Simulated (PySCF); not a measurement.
Species: C₆H₆FO₂ (doublet state).
SMILES with atom numbers: `[H]/[C:1]=[C:2](\[F:3])[O:4][C:5](=[O:6])[C:7](=[CH2:8])[CH3:9]` (hydrogens: H10 on C1; H11, H12 on C8; H13, H14, H15 on C9)

Structure used (GFN2-xTB), in Å, numbered top down from 1:
```xyz
15
C6H6FO2 angstrom
C      2.9934    0.0572   -0.0068
C      2.3056   -0.2049   -1.0698
F      2.7617   -0.3862   -2.3397
O      0.9354   -0.3477   -1.0867
C      0.3680   -0.1811    0.1118
O      1.0336    0.0721    1.0950
C     -1.1043   -0.3364    0.1186
C     -1.7552   -0.7383   -0.9698
C     -1.7559   -0.0215    1.4266
H      4.0028    0.2118    0.2769
H     -2.8247   -0.8625   -0.9645
H     -1.2427   -0.9546   -1.8904
H     -1.6702    1.0441    1.6346
H     -2.8051   -0.3001    1.4124
H     -1.2467   -0.5496    2.2300
```

The hyperfine couplings belong to this conformer and change with its torsions.

Level of theory: UKS B3LYP, pcH-1 on C F H O, non-relativistic, mean-field spin-orbit, GIAO in PySCF. Isolated species at its GFN2-xTB geometry (one conformer only). A GFN2-xTB geometry isn't a minimum of the functional, and hyperfine couplings can be far from their values at a DFT geometry. No stability test was run, so a lower SCF solution isn't excluded.

Problem. Break the g tensor into its mass correction, gauge correction and orbital-Zeeman/spin–orbit terms.

Solution. 
```json
{"Δg (ppm)": "relativistic mass correction", "1": "-216", "2": "-216", "3": "-216"}
{"Δg (ppm)": "gauge correction", "1": "32", "2": "72", "3": "99"}
{"Δg (ppm)": "orbital Zeeman/spin–orbit", "1": "-774", "2": "-182", "3": "585"}
{"Δg (ppm)": "total", "1": "-958", "2": "-325", "3": "468"}
```

So g = 2.00136, 2.00199, 2.00279 and g_iso = 2.00205; the tensor is rhombic: the two nearest values differ by 44 % of g3 − g1. 

Problem. What effective moment and Curie constant follow for a powder?

Solution. With the mean of g² = 4.0082 and S(S+1) = 0.75: μ_eff = √(⟨g²⟩S(S+1)) = 1.734 μB and χT = 0.12505·⟨g²⟩·S(S+1) = 0.376 cm³ K/mol (cgs; spin-Hamiltonian part alone).

Problem. At 94.211 GHz, how far is the centre of the isotropic spectrum from where a free electron (g = 2.002319) resonates?

Solution. B = hν/(g μB) with μB/h = 13.99624 MHz/mT gives 3361.68 mT for the free electron and 3362.14 mT at g_iso, 0.46 mT higher.

Problem. In a frozen sample, at which fields do the three g values resonate at 9.5, 34, 94 and 263 GHz (hyperfine left aside), and which band first spreads them over more than twice a line width of 0.3 mT?

Solution. 
```json
{"band": "X", "GHz": "9.5", "B(g3) mT": "338.90", "B(g2) mT": "339.04", "B(g1) mT": "339.15", "spread mT": "0.24"}
{"band": "Q", "GHz": "34.0", "B(g3) mT": "1212.92", "B(g2) mT": "1213.40", "B(g1) mT": "1213.79", "spread mT": "0.86"}
{"band": "W", "GHz": "94.0", "B(g3) mT": "3353.37", "B(g2) mT": "3354.70", "B(g1) mT": "3355.76", "spread mT": "2.39"}
{"band": "J", "GHz": "263.0", "B(g3) mT": "9382.30", "B(g2) mT": "9386.02", "B(g1) mT": "9388.99", "spread mT": "6.68"}
```

The spread grows in proportion to the frequency. Q band is the first where it exceeds 0.6 mT.

Largest spin populations (Mulliken): C1 (+0.94) and O6 (+0.10). No atom but C1 exceeds +0.15.

The HOMO–LUMO gaps are 4.20 eV among the α and 4.89 eV among the β orbitals.

Time and hardware: the PySCF run behind this (15 atoms in its input) took 74 s of wall time on one thread of Arm Neoverse V2, with a peak memory of 1.1 GiB. The host was shared, so the time is rough.
